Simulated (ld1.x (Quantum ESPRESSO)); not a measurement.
tungsten (W): RRKJ pseudisation with revPBE, non-relativistic reference atom.

ld1.x (Quantum ESPRESSO) 7.5 was run on this input:

```
&input
   title='W', zed=74., rel=0, dft='REVPBE', iswitch=3,
   config='[Xe] 4f14 5d4 5f-2 6s1 6p0',
   nld=4, rlderiv=2.45, eminld=-7.0, emaxld=5.0, deld=0.02
 /
 &inputp
   pseudotype=2, tm=.false., rho0=0.02, lloc=-1, rcloc=1.35,
   nlcc=.false.,
   file_pseudopw='W.UPF', file_wfcaegen='ae.wfc', file_wfcncgen='nc.wfc', file_beta='beta', file_chi='chi'
 /
4
5S  1  0   2.00   0.00  1.90  1.90  0.0
5P  2  1   6.00   0.00  2.25  2.25  0.0
5D  3  2   4.00   0.00  1.70  1.70  0.0
5F  4  3  -2.00   0.40  2.15  2.15  0.0
 &test
   configts(1)='5s2 5p6 5d4 6s1 6p0'
 /
```

Command:

```bash
ld1.x < W.in > W.out
```

Output (shortened: banner, matrices, multipoles, cross overlaps and the repeated all-electron block are left out):

```
Program LD1 v.7.5
     --------------------------- All-electron run ----------------------------

     W

     atomic number is 74.00
     dft =REVPBE   lsd =0 sic =0 latt =0  beta=0.20 tr2=1.0E-14
     Exchange-correlation= REVPBE
                           (   1   4   4   4   0   0   0)
     mesh =1273 r(mesh) =  99.08072 a.u. xmin = -7.00 dx = 0.01250
     1 Ry =  13.60569312 eV

     n l     nl                  e(Ry)          e(Ha)          e(eV)
     1 0     1S 1( 2.00)     -4686.2321     -2343.1161    -63759.4361
     2 0     2S 1( 2.00)      -770.7010      -385.3505    -10485.9218
     2 1     2P 1( 6.00)      -738.7232      -369.3616    -10050.8414
     3 0     3S 1( 2.00)      -176.3674       -88.1837     -2399.6007
     3 1     3P 1( 6.00)      -161.5557       -80.7779     -2198.0775
     4 0     4S 1( 2.00)       -35.7443       -17.8722      -486.3266
     4 1     4P 1( 6.00)       -29.5556       -14.7778      -402.1248
     3 2     3D 1(10.00)      -133.9628       -66.9814     -1822.6564
     5 0     5S 1( 2.00)        -5.2963        -2.6482       -72.0599
     5 1     5P 1( 6.00)        -3.5132        -1.7566       -47.7998
     4 2     4D 1(10.00)       -18.2851        -9.1425      -248.7811
     4 3     4F 1(14.00)        -3.5940        -1.7970       -48.8992
     5 2     5D 1( 4.00)        -0.9297        -0.4648       -12.6489
     6 0     6S 1( 1.00)        -0.7762        -0.3881       -10.5613
     6 1     6P 1( 0.00)        -0.4829        -0.2415        -6.5707

     final scf error:  7.8E-15 reached in  33 iterations

     Etot =  -30582.333363 Ry,  -15291.166681 Ha, -416093.842716 eV

     Ekin =   30574.371011 Ry,   15287.185506 Ha,  415985.509407 eV
     Encl =  -72789.094302 Ry,  -36394.547151 Ha, -990346.079774 eV
     Eh   =   12245.873925 Ry,    6122.936963 Ha,  166613.602650 eV
     Exc  =    -613.483997 Ry,    -306.741998 Ha,   -8346.874998 eV

     normalization and overlap integrals

     s(1S/1S) =  1.000000  <r> =   0.0205  <r2> =    0.0006  r(max) =   0.0135
     s(2S/2S) =  1.000000  <r> =   0.0865  <r2> =    0.0088  r(max) =   0.0740
     s(2P/2P) =  1.000000  <r> =   0.0732  <r2> =    0.0065  r(max) =   0.0576
     s(3S/3S) =  1.000000  <r> =   0.2197  <r2> =    0.0550  r(max) =   0.2036
     s(3P/3P) =  1.000000  <r> =   0.2097  <r2> =    0.0508  r(max) =   0.1913
     s(4S/4S) =  1.000000  <r> =   0.4898  <r2> =    0.2704  r(max) =   0.4588
     s(4P/4P) =  1.000000  <r> =   0.4970  <r2> =    0.2805  r(max) =   0.4588
     s(3D/3D) =  1.000000  <r> =   0.1839  <r2> =    0.0395  r(max) =   0.1508
     s(5S/5S) =  1.000000  <r> =   1.1702  <r2> =    1.5382  r(max) =   1.0470
     s(5P/5P) =  1.000000  <r> =   1.2958  <r2> =    1.9027  r(max) =   1.1286
     s(4D/4D) =  1.000000  <r> =   0.5136  <r2> =    0.3053  r(max) =   0.4531
     s(4F/4F) =  1.000000  <r> =   0.5889  <r2> =    0.4319  r(max) =   0.4204
     s(5D/5D) =  1.000000  <r> =   1.9033  <r2> =    4.3105  r(max) =   1.4673
     s(6S/6S) =  1.000000  <r> =   3.2594  <r2> =   11.9889  r(max) =   2.8107
     s(6P/6P) =  1.000000  <r> =   4.0954  <r2> =   19.0336  r(max) =   3.4762

     ------------------------ End of All-electron run ------------------------

     --------------------- Generating NC pseudopotential ---------------------

      Generating local potential from pseudized AE potential:
      Matching radius rcloc =   1.3500

      Local pseudo, rcloc= 1.344 Estimated cut-off energy=    13.64 Ry

      Wfc   5S  rcut= 1.908  Estimated cut-off energy=       15.27 Ry
      Using 4 Bessel functions for this wfc, rho(0) = 0.020
      This function has    0 nodes for 0 < r <    1.908

      Wfc   5P  rcut= 2.273  Estimated cut-off energy=       36.11 Ry
      This function has    0 nodes for 0 < r <    2.273

      Wfc   5D  rcut= 1.684  Estimated cut-off energy=       81.64 Ry
      This function has    0 nodes for 0 < r <    1.684

      Wfc   5F  rcut= 2.162  Estimated cut-off energy=       60.79 Ry
      This function has    0 nodes for 0 < r <    2.162

       Warning: n=2, l=0 expected 1 nodes, found 2
       Setting wfc to zero for this iteration
       (This warning will only be printed once per wavefunction)

     ------------------- End of pseudopotential generation -------------------

     Computing logarithmic derivative in   2.46503

       Warning: n=1, l=0 expected 0 nodes, found 1
       Setting wfc to zero for this iteration
       (This warning will only be printed once per wavefunction)

       Warning: n=2, l=1 expected 0 nodes, found 1
       Setting wfc to zero for this iteration
       (This warning will only be printed once per wavefunction)

     Computing logarithmic derivative in   2.46503
     Computing the partial wave expansion
     R is outside the sphere for l=    0 j= 0.00
     R is outside the sphere for l=    1 j= 0.00
     R is outside the sphere for l=    2 j= 0.00
     R is outside the sphere for l=    3 j= 0.00

     ---------------------- Testing the pseudopotential ----------------------

     W

     atomic number is 74.00   valence charge is 14.00
     dft =REVPBE   lsd =0 sic =0 latt =0  beta=0.20 tr2=1.0E-14
     mesh =1273 r(mesh) =  99.08072 xmin = -7.00 dx = 0.01250

     n l     nl             e AE (Ry)        e PS (Ry)    De AE-PS (Ry)
     1 0     5S   1( 2.00)       -5.29630       -4.42705       -0.86926  !
     2 1     5P   1( 6.00)       -3.51322       -2.67830       -0.83492  !
     3 2     5D   1( 4.00)       -0.92967       -0.25878       -0.67090  !
     2 0     6S   1( 1.00)       -0.77624       -0.49330       -0.28294  !
     3 1     6P   1( 0.00)       -0.48294       -0.14488       -0.33806  !

     eps = 7.1E-15  iter = 20

     Etot =  -30582.333363 Ry,  -15291.166681 Ha, -416093.842716 eV
     Etotps =  -121.742579 Ry,     -60.871289 Ha,   -1656.392166 eV

     Ekin =      42.460360 Ry,      21.230180 Ha,     577.702630 eV
     Encl =    -278.298220 Ry,    -139.149110 Ha,   -3786.440175 eV
     Ehrt =      99.471122 Ry,      49.735561 Ha,    1353.373556 eV
     Ecxc =     -14.121895 Ry,      -7.060947 Ha,    -192.138166 eV
     Epseu=      28.746054 Ry,      14.373027 Ha,     391.109989 eV

     ---------------------- End of pseudopotential test ----------------------
```

Generation and configuration tests took about 6.9 s on one core of a shared server CPU.

Transferability test of the new file with ld1.x, input:

```
&input
   title='W', zed=74., rel=0, dft='REVPBE', iswitch=2,
   config='[Xe] 4f14 5d4 5f-2 6s1 6p0'
 /
 &test
   file_pseudo='W.UPF', nconf=8,
   configts(1)='5s2 5p6 5d4 6s1 6p0',
   configts(2)='5s2 5p6 5d4 6s2 6p0',
   configts(3)='5s2 5p6 5d4 6s0 6p0',
   configts(4)='5s2 5p6 5d3 6s0 6p0',
   configts(5)='5s2 5p6 5d5 6s1 6p0',
   configts(6)='5s2 5p6 5d4 6s0 6p2',
   configts(7)='5s2 5p6 5d3 6s2 6p0',
   configts(8)='5s2 5p6 5d4.5 6s1.5 6p0'
 /
```

```bash
ld1.x < W.test.in > W.test.out
```

Pseudopotential blocks of its output, shortened (energy terms left out; the distinct warnings before each block abridged to one line each):

```
     Warning: n=1, l=0 expected 0 nodes, found 1
     Warning: n=2, l=1 expected 0 nodes, found 1
     ---------------------- Testing the pseudopotential ----------------------

     n l     nl             e AE (Ry)        e PS (Ry)    De AE-PS (Ry)
     1 0     5S   1( 2.00)       -5.29630       -4.42704       -0.86926  !
     2 1     5P   1( 6.00)       -3.51322       -2.67830       -0.83492  !
     3 2     5D   1( 4.00)       -0.92967       -0.25878       -0.67090  !
     2 0     6S   1( 1.00)       -0.77624       -0.49330       -0.28294  !
     3 1     6P   1( 0.00)       -0.48294       -0.14488       -0.33806  !

     eps = 4.1E-15  iter = 19

     Etot =  -30582.333362 Ry,  -15291.166681 Ha, -416093.842706 eV
     Etotps =  -121.742576 Ry,     -60.871288 Ha,   -1656.392133 eV

     ---------------------- End of pseudopotential test ----------------------

          Warning: convergence not achieved
     ---------------------- Testing the pseudopotential ----------------------

     n l     nl             e AE (Ry)        e PS (Ry)    De AE-PS (Ry)
     1 0     5S   1( 2.00)       -4.77727       -3.73718       -1.04009  !
     2 1     5P   1( 6.00)       -2.99326       -1.99668       -0.99659  !
     3 2     5D   1( 4.00)       -0.42323       -0.00000       -0.42323  !
     2 0     6S   1( 2.00)       -0.34499       -0.00000       -0.34499  !
     3 1     6P   1( 0.00)       -0.10685       -0.03206       -0.07480  !

     eps = 1.6E-02  iter =201

     Etot =  -30582.890019 Ry,  -15291.445010 Ha, -416101.416418 eV
     Etotps =  -123.318749 Ry,     -61.659374 Ha,   -1677.837052 eV
     dEtot_ae =      -0.556658 Ry
     dEtot_ps =      -1.576172 Ry,   Delta E=       1.019515 Ry

     ---------------------- End of pseudopotential test ----------------------

          ---------------------- Testing the pseudopotential ----------------------

     n l     nl             e AE (Ry)        e PS (Ry)    De AE-PS (Ry)
     1 0     5S   1( 2.00)       -5.89207       -5.29630       -0.59576  !
     2 1     5P   1( 6.00)       -4.10838       -3.51322       -0.59515  !
     3 2     5D   1( 4.00)       -1.50118       -0.92967       -0.57150  !
     2 0     6S   1( 0.00)       -1.25334       -1.27977        0.02643  !
     3 1     6P   1( 0.00)       -0.91259       -0.49407       -0.41852  !

     eps = 4.0E-15  iter = 41

     Etot =  -30581.322847 Ry,  -15290.661424 Ha, -416080.093955 eV
     Etotps =  -120.766513 Ry,     -60.383256 Ha,   -1643.112110 eV
     dEtot_ae =       1.010515 Ry
     dEtot_ps =       0.976064 Ry,   Delta E=       0.034451 Ry

     ---------------------- End of pseudopotential test ----------------------

          Warning: n=2, l=0 expected 1 nodes, found 2
     ---------------------- Testing the pseudopotential ----------------------

     n l     nl             e AE (Ry)        e PS (Ry)    De AE-PS (Ry)
     1 0     5S   1( 2.00)       -6.83970       -6.20393       -0.63577  !
     2 1     5P   1( 6.00)       -5.03850       -4.40563       -0.63286  !
     3 2     5D   1( 3.00)       -2.34448       -1.73477       -0.60971  !
     2 0     6S   1( 0.00)       -1.89064       -2.16093        0.27029  !
     3 1     6P   1( 0.00)       -1.48225       -1.03203       -0.45021  !

     eps = 1.8E-15  iter = 35

     Etot =  -30579.407697 Ry,  -15289.703849 Ha, -416054.037011 eV
     Etotps =  -119.443550 Ry,     -59.721775 Ha,   -1625.112287 eV
     dEtot_ae =       2.925665 Ry
     dEtot_ps =       2.299026 Ry,   Delta E=       0.626638 Ry

     ---------------------- End of pseudopotential test ----------------------

          Warning: convergence not achieved
     ---------------------- Testing the pseudopotential ----------------------

     n l     nl             e AE (Ry)        e PS (Ry)    De AE-PS (Ry)
     1 0     5S   1( 2.00)       -4.58092       -3.63675       -0.94417  !
     2 1     5P   1( 6.00)       -2.80652       -1.88631       -0.92021  !
     3 2     5D   1( 5.00)       -0.28795       -0.00000       -0.28795  !
     2 0     6S   1( 1.00)       -0.28503       -0.00000       -0.28503  !
     3 1     6P   1( 0.00)       -0.07632       -0.02289       -0.05342  !

     eps = 4.9E-04  iter =201

     Etot =  -30582.929310 Ry,  -15291.464655 Ha, -416101.950992 eV
     Etotps =  -124.420841 Ry,     -62.210420 Ha,   -1692.831780 eV
     dEtot_ae =      -0.595948 Ry
     dEtot_ps =      -2.678265 Ry,   Delta E=       2.082317 Ry

     ---------------------- End of pseudopotential test ----------------------

          Warning: convergence not achieved
     Warning: n=3, l=2 expected 0 nodes, found 1
     ---------------------- Testing the pseudopotential ----------------------

     n l     nl             e AE (Ry)        e PS (Ry)    De AE-PS (Ry)
     1 0     5S   1( 2.00)       -4.95931       -4.30569       -0.65363  !
     2 1     5P   1( 6.00)       -3.17518       -2.51511       -0.66007  !
     3 2     5D   1( 4.00)       -0.58604       -0.00000       -0.58604  !
     2 0     6S   1( 0.00)       -0.45006       -0.29846       -0.15160  !
     3 1     6P   1( 2.00)       -0.19027       -0.00000       -0.19027  !

     eps = 2.3E-01  iter =201

     Etot =  -30582.389453 Ry,  -15291.194726 Ha, -416094.605860 eV
     Etotps =  -119.690750 Ry,     -59.845375 Ha,   -1628.475611 eV
     dEtot_ae =      -0.056091 Ry
     dEtot_ps =       2.051827 Ry,   Delta E=      -2.107917 Ry

     ---------------------- End of pseudopotential test ----------------------

          ---------------------- Testing the pseudopotential ----------------------

     n l     nl             e AE (Ry)        e PS (Ry)    De AE-PS (Ry)
     1 0     5S   1( 2.00)       -5.54476       -4.50965       -1.03511  !
     2 1     5P   1( 6.00)       -3.74847       -2.76212       -0.98634  !
     3 2     5D   1( 3.00)       -1.10786       -0.33697       -0.77088  !
     2 0     6S   1( 2.00)       -0.86422       -0.45619       -0.40803  !
     3 1     6P   1( 0.00)       -0.54420       -0.16326       -0.38094  !

     eps = 5.0E-15  iter = 26

     Etot =  -30582.135600 Ry,  -15291.067800 Ha, -416091.152019 eV
     Etotps =  -121.911950 Ry,     -60.955975 Ha,   -1658.696575 eV
     dEtot_ae =       0.197762 Ry
     dEtot_ps =      -0.169373 Ry,   Delta E=       0.367135 Ry

     ---------------------- End of pseudopotential test ----------------------

          Warning: convergence not achieved
     ---------------------- Testing the pseudopotential ----------------------

     n l     nl             e AE (Ry)        e PS (Ry)    De AE-PS (Ry)
     1 0     5S   1( 2.00)       -4.67534       -3.71521       -0.96013  !
     2 1     5P   1( 6.00)       -2.89647       -1.96827       -0.92819  !
     3 2     5D   1( 4.50)       -0.35294       -0.00000       -0.35294  !
     2 0     6S   1( 1.50)       -0.31430       -0.00000       -0.31430  !
     3 1     6P   1( 0.00)       -0.09102       -0.02731       -0.06371  !

     eps = 2.0E-01  iter =201

     Etot =  -30582.919084 Ry,  -15291.459542 Ha, -416101.811859 eV
     Etotps =  -125.312097 Ry,     -62.656048 Ha,   -1704.957936 eV
     dEtot_ae =      -0.585722 Ry
     dEtot_ps =      -3.569521 Ry,   Delta E=       2.983799 Ry

     ---------------------- End of pseudopotential test ----------------------
```
